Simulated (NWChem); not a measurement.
|  | SMILES | formula | geometry optimised at |
|---|---|---|---|
| A | Cl[Si]Cl | SiCl2, singlet | PBE0/def2-SVP |
| B | O=S(=O)=O | SO3 | PBE0/def2-SVP |
| C | Cl[Si]Br | SiBrCl, singlet | PBE0/def2-SVP |
| D | [O]=[Mo](=[O])=[O] | MoO3 | PBE0/def2-SVP |

Problem. Rank by lowest singlet excitation energy, lowest first, as NWChem gives it at PBE0/def2-SVPD, TDA; def2 core potentials past Kr.

Solution. D (2.72 eV), C (3.70 eV), A (4.01 eV), B (5.01 eV)
